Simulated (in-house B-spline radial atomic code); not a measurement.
# LDA exchange-only excitations of Og6+

Method: LDA exchange-only. Computed with a B-spline radial code for spherical atoms: linear response of the closed shell [Rn] 5f14 6d10 7s2 with the functional's adiabatic kernel; scalar-relativistic (spin-free one-electron X2C), finite nucleus, no spin-orbit coupling, no double excitations, S, P, D and F terms only; shells from n = 5 respond. Only terms of natural parity with L up to 3 were computed.

The configuration is carried over from the isoelectronic series.

Spin-orbit coupling is strong here, so these LS terms don't match observed levels.

Command:
```bash
python run_td.py task.json out
```
Settings (radii: box in bohr, nucleus in fm):
```
Z                        118
electrons                112
configuration            [Rn] 5f14 6d10 7s2
hamiltonian              x2c
method                   lda,
box_radius               14.35
rms_radius               6.13519
intervals                69
```

Time taken, with all properties: 2.6 s on 1 thread of Intel(R) Xeon(R) Platinum 8488C (Sapphire Rapids), with other jobs on the host.

The lowest states, in the order of their Tamm-Dancoff energies; the method's threshold (minus the highest occupied level) is 86.26 eV. Labels give the largest channel, * marks a mixed state, and oscillator strengths are full-response dipole values. Semilocal kernels can invert the small singlet-triplet splittings of Rydberg terms. Energies in eV:

```
     state  full response  Tamm-Dancoff  oscillator strength
7s → 7p 3P         24.509        24.565                    -
7s → 7p 1P         27.294        27.580                 1.42
6d → 7p 3P          35.81         35.84                    -
6d → 7p 3F              ?             ?                    -
6d → 7p 1F          36.76         36.76                    -
6d → 7p 1P          38.09         38.27                 1.62
7s → 6f 3F          42.06         42.09                    -
7s → 6f 1F          43.50         43.53                    -
7s → 8s 3S          45.36         45.36                    -
7s → 7d 3D          45.75         45.76                    -
7s → 8s 1S          46.19         46.22                    -
7s → 7d 1D          46.37         46.38                    -
6d → 6f 3P          52.44         52.49                    -
6d → 6f 3F              ?             ?                    -
7s → 8p 3P          54.65         54.65                    -
7s → 8p 1P          54.71         54.71                0.251
```

Q: Where does 6d → 7p 3F lie?

A: At 35.97 eV in full response, 36.00 eV in Tamm-Dancoff.

Q: Where does 6d → 6f 3F lie?

A: At 53.30 eV in full response, 53.32 eV in Tamm-Dancoff.

Q: How large is the singlet-triplet splitting of 7s → 7p (P terms) in Tamm-Dancoff?

A: 3.01 eV, from the unrounded values.

Q: What polarisabilities and dispersion coefficient does the method give?

A: Dipole 4.798 bohr³, quadrupole 8.2 bohr⁵, C6 31.97 hartree·bohr⁶ for two such species.
